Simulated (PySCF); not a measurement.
C3H8BNO2.
Cartesian coordinates in Å at the PBE0-D3(BJ)/def2-SVP level; atoms count from 1:
```
atom  x, y, z in Å
C1     2.3644   -0.9216   -0.1789
N2     1.3786   -0.4248    0.4227
B3     0.0241   -0.2771   -0.0533
O4    -0.7057   -1.3917   -0.3149
C5    -2.0670   -1.2991   -0.6469
O6    -0.5564    0.9496   -0.1734
C7     0.1567    2.1292    0.0865
H8     2.3347   -1.2867   -1.2265
H9     3.3410   -1.0299    0.3281
H10   -2.4046   -2.2883   -0.9886
H11   -2.2451   -0.5630   -1.4476
H12   -2.6755   -1.0038    0.2243
H13   -0.5628    2.9304    0.3102
H14    0.7515    2.4373   -0.7907
H15    0.8435    2.0091    0.9403
```

All values: PBE0/pcSseg-1 and CAM-B3LYP/def2-SVPD (PySCF, non-relativistic), on one gas-phase PBE0-D3(BJ)/def2-SVP geometry that isn't relaxed in the solvent. The solvent is an IEF-PCM continuum (Bondi radii, 1.10 Å for H, scaled by 1.2). The model holds no explicit solvent molecules, cavitation or dispersion.

Gas phase at PBE0/pcSseg-1: HOMO -7.10 eV, LUMO -0.68 eV, dipole 1.50 D.

What does the continuum do to the energy, the frontier levels and the dipole at PBE0/pcSseg-1 in chloroform and acetone?

```json
{"solvent": "chloroform", "ε": "4.711", "E(solvent) − E(gas) (kcal/mol)": "-3.67", "polarisation term (kcal/mol)": "-4.05", "distortion of the solute (kcal/mol)": "0.38", "HOMO (eV)": "-7.19", "LUMO (eV)": "-0.70", "dipole (D)": "1.81"}
{"solvent": "acetone", "ε": "20.49", "E(solvent) − E(gas) (kcal/mol)": "-4.97", "polarisation term (kcal/mol)": "-5.69", "distortion of the solute (kcal/mol)": "0.72", "HOMO (eV)": "-7.23", "LUMO (eV)": "-0.72", "dipole (D)": "1.95"}
```

Polarisation term: ½ Σ q·V over the induced surface charges. Distortion: the rise of the solute's own energy as its density leaves the gas-phase optimum. From chloroform to acetone the lowering changes by a factor 1.35, Onsager's factor (ε − 1)/(2ε + 1) by 1.30 and ε itself by 4.3.

Which radius a makes the point-dipole formula ΔE = −[(ε − 1)/(2ε + 1)]·μ²/a³ give the value in acetone, with the gas-phase dipole?

μ = 0.590 au and |ΔE| = 0.00793 Eh give a = 1.45 Å; the farthest nucleus lies 3.54 Å from the centroid of the nuclei, so such a sphere wouldn't even hold the nuclei. The formula assumes a rigid point dipole at the centre of a sphere.

Give the dipole vector in the frame of the coordinates (D, pointing from negative to positive charge), gas and acetone.

Gas (0.49, 0.81, -1.16), solvent (0.73, 0.92, -1.55). Its length changes by +30 % and its direction by 5°.

Which ESP-fitted charges (PBE0/pcSseg-1) respond most in acetone (means over atoms taken as equivalent)?

```tsv
atoms	environment	gas (e)	solvent (e)	change
N2	C=N nitrogen	-0.664	-0.763	-0.099
B3	three-coordinate boron	+0.975	+1.037	+0.062
C1	C=N carbon	+0.175	+0.223	+0.048
O4/O6	boron-bound oxygen	-0.459	-0.504	-0.045
H8	hydrogen on a C=N carbon	+0.036	+0.051	+0.015
H9	hydrogen on a C=N carbon	+0.080	+0.087	+0.007
H10 (×6)	methyl hydrogen	+0.088	+0.095	+0.007
C5/C7	methoxy carbon	-0.105	-0.099	+0.006
```

Which Mayer bond orders change most in acetone?

```json
{"bond": "C1–N2", "length (Å)": "1.257", "gas": "1.970", "solvent": "1.941", "change": "-0.029"}
{"bond": "N2–B3", "length (Å)": "1.443", "gas": "1.044", "solvent": "1.058", "change": "+0.014"}
{"bond": "O4–C5", "length (Å)": "1.404", "gas": "0.890", "solvent": "0.876", "change": "-0.014"}
{"bond": "O6–C7", "length (Å)": "1.403", "gas": "0.892", "solvent": "0.880", "change": "-0.012"}
{"bond": "B3–O6", "length (Å)": "1.362", "gas": "1.138", "solvent": "1.143", "change": "+0.005"}
{"bond": "C1–H8", "length (Å)": "1.110", "gas": "0.924", "solvent": "0.928", "change": "+0.004"}
{"bond": "B3–O4", "length (Å)": "1.358", "gas": "1.170", "solvent": "1.168", "change": "-0.002"}
{"bond": "C5–H10", "length (Å)": "1.100", "gas": "0.973", "solvent": "0.971", "change": "-0.002"}
```

Gas phase at CAM-B3LYP/def2-SVPD: HOMO -8.61 eV, LUMO 0.37 eV, dipole 1.44 D.

What does the continuum do to the energy, the frontier levels and the dipole at CAM-B3LYP/def2-SVPD in acetone?

| solvent | ε | E(solvent) − E(gas) (kcal/mol) | polarisation term (kcal/mol) | distortion of the solute (kcal/mol) | HOMO (eV) | LUMO (eV) | dipole (D) |
| --- | --- | --- | --- | --- | --- | --- | --- |
| acetone | 20.49 | -4.65 | -5.43 | 0.78 | -8.70 | 0.38 | 1.97 |

How does the static polarisability (CAM-B3LYP/def2-SVPD, frozen core, with the continuum's full static response) change?

```
 medium  isotropic (au)  principal values (au)  ⟨r²⟩ of the electrons (bohr²)
    gas            66.8       53.5, 67.9, 79.1                          872.2
acetone            84.1       70.6, 83.6, 98.1                          870.4
```

The isotropic value in acetone is 1.26 times the gas-phase one; no cavity-field correction is applied. ⟨r²⟩ is taken about the centre of nuclear charge.

Hardware: one thread of an Arm Neoverse N1 (shared host). Cost: 33 s wall, 1.0 GiB resident at most. This is the whole shielding run at PBE0/pcSseg-1 in acetone, SCF included.
